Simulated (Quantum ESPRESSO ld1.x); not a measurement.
Results of a calculation; reference values are marked as such.
Isoelectronic series with 76 electrons, all held in the configuration [Xe] 4f14 5d6 6s2, which need not be the ground one along the series. Code: ld1.x of Quantum ESPRESSO 7.5. Model: Dirac Kohn-Sham, BLYP, spin-unpolarised, spherical densities, point nucleus; open shells are shared between the two j in proportion to 2j + 1. Total energies (hartree) and orbital eigenvalues (eV):

ion    E (hartree)     5d5/2     6s1/2     5d3/2
Os       -17282.77   -5.7054   -6.0649   -6.7518
Tl5+     -20282.23  -81.1157  -63.2201  -83.9408
Rn10+    -23591.83  -195.060  -150.014  -200.463
Pa15+    -27231.63  -340.982  -262.859  -349.946
Cm20+    -31228.16  -516.883  -401.324  -530.596
Md25+    -35616.47  -721.823  -565.990  -741.701

5d5/2 drops below 6s1/2 between Os and Tl5+.

Run times: 6 timed runs behind this took 0.74 to 1.1 s of wall time each (median 0.79 s), on one thread of Intel Xeon at 2.6 GHz. The hosts were shared with other jobs.
